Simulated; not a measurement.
Ionisation ladder of dysprosium, from Dy to Dy21+. Each ion is in the ground configuration listed by NIST, and IE = E(next ion) - E(this ion). All-electron calculation, non-relativistic Kohn-Sham, TPSS, spin-polarised, spherical densities, point nucleus; open shells are filled with parallel spins first (spin-orbit coupling, left out, can overturn this in heavy ions); meta-GGA in the generalised Kohn-Sham scheme; relativity is left out, which matters for an element this heavy. Program: a radial shooting solver on a logarithmic mesh with Libxc functionals.

| species | configuration | E (hartree) | IE, Delta-SCF (eV) | IE, NIST (eV) | kind | error (eV) |
|---|---|---|---|---|---|---|
| Dy | [Xe] 4f10 6s2 | -11644.7102 | 5.459 | 5.939 | exp. | -0.480 |
| Dy+ | [Xe] 4f10 6s1 | -11644.5096 | 10.809 | 11.65 | semi-emp. | -0.838 |
| Dy2+ | [Xe] 4f10 | -11644.1123 | 27.098 | 22.89 | semi-emp. | +4.208 |
| Dy3+ | [Xe] 4f9 | -11643.1165 | 46.288 | 41.2 | semi-emp. | +5.058 |
| Dy4+ | [Xe] 4f8 | -11641.4155 | 74.060 | - |  | - |
| Dy5+ | [Kr] 4d10 4f8 5s2 5p5 | -11638.6938 | 88.186 | 93 | theory | -4.814 |
| Dy6+ | [Kr] 4d10 4f8 5s2 5p4 | -11635.4530 | 112.21 | 110 | theory | +2.2 |
| Dy7+ | [Kr] 4d10 4f9 5s2 5p2 | -11631.3292 | 114.17 | 127 | theory | -12.8 |
| Dy8+ | [Kr] 4d10 4f8 5s2 5p2 | -11627.1334 | 139.88 | 152 | theory | -12.1 |
| Dy9+ | [Kr] 4d10 4f8 5s2 5p1 | -11621.9930 | 155.86 | 170 | theory | -14.1 |
| Dy10+ | [Kr] 4d10 4f8 5s2 | -11616.2652 | 179.83 | 192 | theory | -12.2 |
| Dy11+ | [Kr] 4d10 4f7 5s2 | -11609.6566 | 216.69 | 224 | theory | -7.3 |
| Dy12+ | [Kr] 4d10 4f6 5s2 | -11601.6935 | 235.17 | 259 | theory | -23.8 |
| Dy13+ | [Kr] 4d10 4f6 5s1 | -11593.0512 | 292.41 | 279 | theory | +13.4 |
| Dy14+ | [Kr] 4d10 4f4 5s2 | -11582.3052 | 260.95 | 300 | theory | -39.0 |
| Dy15+ | [Kr] 4d10 4f5 | -11572.7154 | 328.12 | 332 | theory | -3.9 |
| Dy16+ | [Kr] 4d10 4f4 | -11560.6574 | 363.08 | 366 | theory | -2.9 |
| Dy17+ | [Kr] 4d10 4f3 | -11547.3143 | 399.25 | 399 | theory | +0.2 |
| Dy18+ | [Kr] 4d10 4f2 | -11532.6422 | 436.56 | 431 | theory | +5.6 |
| Dy19+ | [Kr] 4d10 4f1 | -11516.5989 | 474.96 | 465 | theory | +10.1 |
| Dy20+ | [Kr] 4d10 | -11499.1443 | 670.12 | 664 | theory | +6.1 |
| Dy21+ | [Kr] 4d9 | -11474.5180 | 709.51 | 702 | theory | +7.5 |

Reference values: NIST Atomic Spectra Database (exp. = measured, semi-emp. = semi-empirical, theory = theoretical value adopted there). Errors are taken from the NIST values before rounding. The ionisation energy per charge of the ion left behind rises most, in proportion, at Dy2+ ([Xe] 4f10), from 5.405 to 9.033 eV. Against the entries that are not theoretical the mean signed error is +3.8 % and the largest +18.4 %. Relativity is left out here, which matters for elements this heavy. Open shells are spherical and high-spin; term and fine-structure splittings are not resolved. Where the value falls from one ion to the next, the NIST configurations are not the lowest of this model. No tabulated value is given for the 4+ ions of Nd, Pm and Eu to Yb, where it belongs to another shell than the one emptied here.

Timing: 23 timed runs behind this needed 0.2 to 5.4 s of wall time each (median 0.27 s), on one thread (processor not recorded).
